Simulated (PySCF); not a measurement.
Run record: geometry optimisation, `[O+]#[C-]->[Mo](<-[C-]#[O+])(<-[C-]#[O+])(<-[C-]#[O+])(<-[C-]#[O+])<-[C-]#[O+]` (Mo(CO)6).

Method: PBE0-D3(BJ)/def2-SVP geometry optimisation, gas phase, def2 core potentials past Kr (PySCF 2.14.0). Start geometry: GFN2-xTB. A driver script takes a list of jobs; this job's settings line and coordinates (Å) are shown.

Input:
```
{"job": {"xc": "PBE0", "basis": "def2-SVP", "d3": "d3bj", "grid": 1, "maxiter": 30, "shake": 0.03, "kind": "geom"}, "charge": 0, "multiplicity": 1}
Mo     0.063280    -0.076090     0.014230
C     -0.031470    -0.012410     1.975070
O     -0.093560    -0.001350     3.090010
C      0.107420     0.016970    -1.988420
O     -0.001530     0.002760    -3.144030
C      1.970300     0.017060    -0.004390
O      3.145280    -0.009110    -0.006310
C     -1.931030     0.002500    -0.026790
O     -3.117320    -0.011640     0.033640
C     -0.014090     1.972960     0.037570
O     -0.038090     3.106100     0.039770
C      0.031700    -1.976610     0.022790
O     -0.060250    -3.083240    -0.020960
```

Problem. What does the run print?

Solution. 
```
step   0  E = -747.04030922  max force = 0.124521
step   1  E = -747.07668168  max force = 0.032395
step   2  E = -747.07836399  max force = 0.012116
step   3  E = -747.07972347  max force = 0.009066
step   4  E = -747.07994318  max force = 0.002411
step   5  E = -747.07998000  max force = 0.000661
step   6  E = -747.07999606  max force = 0.001533
step   7  E = -747.08000714  max force = 0.000725
step   8  E = -747.08000848  max force = 0.000237
optimisation converged
```

Energies in Eh; «max force» is the largest Cartesian gradient component in Eh/bohr.

Problem. Give the first gradient maximum in eV/Å.

Solution. With 1 Eh/bohr = 51.422 eV/Å, 6.403 eV/Å.

Problem. How much energy does the optimisation release, in eV?

Solution. E(step 0) − E(last step) = 0.039699 Eh, which is 1.080 eV.

In short: final energy -747.08001 Eh after 8 steps; dipole 0.01 D.

Problem. Where do the atoms end?

Solution. 0.097 Å rms from the input after alignment:
```
atom  x, y, z in Å
Mo1    0.0035   -0.0040    0.0018
C2    -0.0179   -0.0152    2.0545
O3    -0.0327   -0.0209    3.1956
C4     0.0210    0.0091   -2.0508
O5     0.0292    0.0176   -3.1920
C6     2.0564   -0.0008    0.0206
O7     3.1977    0.0005    0.0309
C8    -2.0489   -0.0088   -0.0194
O9    -3.1901   -0.0126   -0.0330
C10    0.0004    2.0486    0.0135
O11   -0.0026    3.1898    0.0205
C12    0.0065   -2.0571   -0.0079
O13    0.0080   -3.1982   -0.0122
```

Problem. How long does this job take on Intel Xeon Platinum 8275CL at 3.00 GHz, one thread, shared host with 96 logical CPUs at a one-minute load of 33? And the peak memory of the process?

Solution. About 4.5 min, with 0.97 GiB resident at the peak, the Python interpreter and its libraries included.
Labels such as C1 count atoms from 1, the log's own numbers from 0.
